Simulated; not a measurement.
Reactions of CH₃GeNO, SMILES `O=C=[N][GeH3]`.

Computed with an electronic-structure code on PBE0-D4/def2-TZVP structures; ΔE is electronic, products minus reactants. CBS: MP2 limit from def2 TZ/QZ plus the TZ coupled-cluster correction, frozen cores. This one scheme is used for every species, atoms too. Functionals use def2-TZVPP. B3LYP here is the variant with VWN-RPA as its local correlation; programs differ in this. Open shells (•) are unrestricted, without spin–orbit coupling. Bonds to Ge are less sure, by a few kJ/mol each and by 10 to 20 or more in all where they break to atoms, as the def2 sets lack core-valence functions. Scalar relativity is left out up to krypton. One conformer a species, not always the lowest.

| reaction | CCSD(T)/CBS(def2) (eV) |
| --- | --- |
| `O=C=[N][GeH3]` + `CB(F)BCl` → `C[B](F)[GeH3]` + `O=C=NBCl` | ? |
| `O=C=[N][GeH3]` + `[OH][GeH3]` → `[GeH3][O][GeH3]` + `N=C=O` | 0.10 |
| `O=C=[N][GeH3]` + `NB(Cl)O[SiH3]` → `NB(Cl)[O][GeH3]` + `O=C=N[SiH3]` | 0.20 |
| `O=C=[N][GeH3]` + `C[SiH2]O` → `C[SiH2][O][GeH3]` + `N=C=O` | 0.04 |
| `O=C=[N][GeH3]` + H• → `O=C=[N][GeH2]`• + H₂ | -0.83 |
| `O=C=[N][GeH3]` + `BC1[SiH2][SiH2]1` → `[GeH3][CH]1[SiH2][SiH2]1` + `BN=C=O` | -0.22 |
| `O=C=[N][GeH3]` → `[GeH3]`• + `[N]=C=O`• | 4.54 |
| `O=C=[N][GeH3]` → `N=[C]1[O][GeH2]1` | ? |
| `O=C=[N][GeH3]` → `O=C=[N][GeH2]`• + H• | 3.94 |
| `O=C=[N][GeH3]` + `BN` → `B[NH][GeH3]` + `N=C=O` | ? |

**Question.** Fill in the missing values. (Best estimate.)

**Answer.** The program gave: `O=C=[N][GeH3]` + `CB(F)BCl` → `C[B](F)[GeH3]` + `O=C=NBCl`: -0.83 eV; `O=C=[N][GeH3]` → `N=[C]1[O][GeH2]1`: +1.90 eV; `O=C=[N][GeH3]` + `BN` → `B[NH][GeH3]` + `N=C=O`: +0.43 eV.

Largest T1 diagnostic: 0.026, for `[N]=C=O`•, so its coupled-cluster energy is less sure.

Wall-clock times of runs on species here (2 to 12 atoms): PBE0-D4/def2-TZVPP single point (22 runs), 0.05 to 4.8 s each; PBE0-D4/def2-TZVP vibrational analysis (21 runs), 0.15 s to 3.1 min each. They ran on 2 to 4 threads of various AMD EPYC, Arm Neoverse and Intel Xeon processors (where recorded). Some hosts were shared, and the program was a development build.
